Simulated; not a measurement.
`CC#[C][Zn][Cl]` + `C1=CN1` → `[Cl][Zn][N]1C=C1` + `C#CC` at 700 K and 1 bar (ligand exchange at a Zn–C bond).

Gas-phase electronic energies from the program, PBE0-D4/def2-TZVP geometries. CCSD(T)/CBS is the MP2 limit (def2-TZVPP, def2-QZVPP) plus CCSD(T) − MP2 in def2-TZVPP, frozen cores. This one scheme is used for every species. Scalar relativity is left out up to krypton. One conformer a species, not always the lowest.

```json
{"species": "`CC#[C][Zn][Cl]`", "CCSD(T)/CBS energy (Eh)": "-2354.13195", "H − E (kJ/mol)": "193.4", "S (J/(mol·K))": "435.7"}
{"species": "`C1=CN1`", "CCSD(T)/CBS energy (Eh)": "-132.46664", "H − E (kJ/mol)": "155.6", "S (J/(mol·K))": "307.6"}
{"species": "`[Cl][Zn][N]1C=C1`", "CCSD(T)/CBS energy (Eh)": "-2370.07857", "H − E (kJ/mol)": "153.6", "S (J/(mol·K))": "440.5"}
{"species": "`C#CC`", "CCSD(T)/CBS energy (Eh)": "-116.49627", "H − E (kJ/mol)": "191.4", "S (J/(mol·K))": "312.9"}
```

H − E and S are ideal-gas, rigid-rotor, harmonic terms from PBE0-D4/def2-TZVP, for one conformer and one mirror image of each species. 1 Eh = 2625.50 kJ/mol, R = 8.31446 J/(mol·K).

Problem. By hand: ΔE, ΔH, ΔS and ΔG.

Solution. ΔE = (-2370.07857) + (-116.49627) − (-2354.13195) − (-132.46664) = 0.02375 Eh = 62.4 kJ/mol. Δ(H − E) = 153.6 + 191.4 − 193.4 − 155.6 = -4.0, so ΔH = 58.4 kJ/mol. ΔS = 440.5 + 312.9 − 435.7 − 307.6 = 10.1 J/(mol·K). ΔG = 58.4 − 700 × (10.1)/1000 = 51.3 kJ/mol.

Problem. By hand: the equilibrium constant, and the temperature at which ΔG would vanish if ΔH and ΔS stayed fixed.

Solution. log₁₀ K = −ΔG/(RT ln 10) = -3.8. ΔG = 0 at ΔH/ΔS = 5782 K, far beyond where these terms or the molecules hold.

The number of gas molecules stays the same, so ΔS is small and ΔH decides. A doubt of 5 kJ/mol in ΔE shifts log₁₀ K by 0.4 here. Other conformers and mirror images would add mixing entropy, several J/(mol·K) or more a flexible species. These are equilibria of isolated gas molecules and say nothing of rates. Largest T1 diagnostic: 0.018 (customary marks: 0.02 for closed shells, 0.045 for open ones).

Wall times of runs on species here (6 to 8 atoms): PBE0-D4/def2-TZVPP single point (4 runs), 0.75 to 3.2 s each on 2 to 4 threads; MP2/def2-QZVPP single point, 4.4 s on 2 threads; CCSD(T)/def2-TZVPP single point (2 runs), 6.5 to 7 s each on 2 to 4 threads; PBE0-D4/def2-TZVP relaxation (4 runs), 4.9 to 33 s each on 2 to 4 threads; PBE0-D4/def2-TZVP vibrational analysis (4 runs), 21 s to 1.9 min each on 2 to 4 threads. They ran on Arm Neoverse V1 or Arm Neoverse V2. The hosts were shared, and the program was a development build.
